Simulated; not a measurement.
Consider the redistribution: `OC[B](Cl)[GeH3]` + `C#C[SiH2]F` → `F[B](Cl)[GeH3]` + `C#C[SiH2]CO`.

Isolated molecules relaxed with PBE0-D4/def2-TZVP; ΔE leaves out vibrations. CCSD(T)/CBS is the MP2 limit (def2-TZVPP, def2-QZVPP) plus CCSD(T) − MP2 in def2-TZVPP, frozen cores. This one scheme is used for every species. DFT in def2-TZVPP. B3LYP here is the variant with VWN-RPA as its local correlation; programs differ in this. For Ge outer-core shells are correlated without core-valence functions, which leaves a few kJ/mol of doubt a bond. Scalar relativity is left out up to krypton. One conformer a species, not always the lowest.

(1) Is it downhill or uphill in electronic energy at CCSD(T)/CBS, and by how much? (Estimate.)

(2) What do these levels give: PBE-D4, PBE0-D4, B3LYP-D4, ωB97M-V, PBE, PBE0, B3LYP, HF/def2-TZVPP, MP2/def2-TZVPP, CCSD/def2-TZVPP, MP2/def2-QZVPP, CCSD/CBS(def2)? (Estimate.)

Largest T1 diagnostic among the species: 0.013.

## Answers

(1) The program gave: Uphill: ΔE = +11.9 kJ/mol.

(2) Computed: PBE-D4 -2.8, PBE0-D4 2.0, B3LYP-D4 5.3, ωB97M-V 5.1, PBE -3.2, PBE0 1.6, B3LYP 4.5, HF/def2-TZVPP 14.3, MP2/def2-TZVPP 11.2, CCSD/def2-TZVPP 10.2, MP2/def2-QZVPP 13.6, CCSD/CBS(def2) 13.9 kJ/mol.

From PBE to PBE0 (25 % exact exchange), in def2-TZVPP and without D4, ΔE moves by +4.8 kJ/mol. In def2-TZVPP, CCSD(T) changes the Hartree–Fock value by −6.1 kJ/mol (the triples alone add −2.0 kJ/mol) and MP2 changes it by −3.2 kJ/mol.

Wall-clock times of runs on species here (7 to 11 atoms): PBE-D4/def2-TZVPP single point (4 runs), 2.4 to 3.4 s each; B97M-V/def2-TZVPP single point (3 runs), 4.7 to 7.5 s each; PBE0-D4/def2-TZVP relaxation (4 runs), 21 to 85 s each; PBE0-D4/def2-TZVP vibrational analysis (3 runs), 91 s to 4.4 min each. They ran on 2 to 4 threads of Arm Neoverse V1 or virtual AMD Turin (where recorded). Some hosts were shared, so the times are rough. The program was a development build.
